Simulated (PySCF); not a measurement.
## 4-ethynylanisole (C#Cc1ccc(OC)cc1, C9H8O)

Geometry:
| atom | x (Å) | y (Å) | z (Å) |
| --- | --- | --- | --- |
| C1 | -4.671 | 0.080 | 0.520 |
| C2 | -3.462 | 0.004 | 0.440 |
| C3 | -2.040 | -0.088 | 0.345 |
| C4 | -1.240 | 1.063 | 0.361 |
| C5 | 0.146 | 0.982 | 0.269 |
| C6 | 0.764 | -0.270 | 0.158 |
| O7 | 2.093 | -0.455 | 0.063 |
| C8 | 2.937 | 0.662 | 0.073 |
| C9 | -0.026 | -1.430 | 0.141 |
| C10 | -1.403 | -1.339 | 0.233 |
| H11 | -5.740 | 0.148 | 0.591 |
| H12 | -1.718 | 2.041 | 0.447 |
| H13 | 0.735 | 1.899 | 0.284 |
| H14 | 3.962 | 0.283 | -0.014 |
| H15 | 2.847 | 1.236 | 1.013 |
| H16 | 2.733 | 1.338 | -0.776 |
| H17 | 0.475 | -2.395 | 0.053 |
| H18 | -2.011 | -2.246 | 0.219 |

The calculation used quadratic response CAM-B3LYP/aug-cc-pVDZ first hyperpolarisability, Taylor convention, gas phase in PySCF. Geometry: PBE0-D3(BJ)/def2-SVP.

Q: Give the tensor of the second harmonic β(−2ω;ω,ω) at 1907 nm in the axes of these coordinates.

A: In au, Taylor convention; rows are the first index (the induced dipole):
|  | xx | yy | zz | xy | xz | yz |
| --- | --- | --- | --- | --- | --- | --- |
| x | +759.7 | -45.9 | +34.7 | -43.9 | -46.4 | -3.9 |
| y | -43.2 | -16.3 | -33.5 | -43.9 | -3.7 | +5.8 |
| z | -46.5 | +5.9 | -11.8 | -3.7 | +32.8 | -33.6 |

Norm of βᵢ = ⅓ Σⱼ (βᵢⱼⱼ + βⱼᵢⱼ + βⱼⱼᵢ): 756.3 au, hyper-Rayleigh value 317.8 au.

The PySCF run behind this (18 atoms in its input) took 92 s of wall time on one thread of Arm Neoverse V1, with a peak memory of 1.3 GiB. The host was shared, so the time is rough.
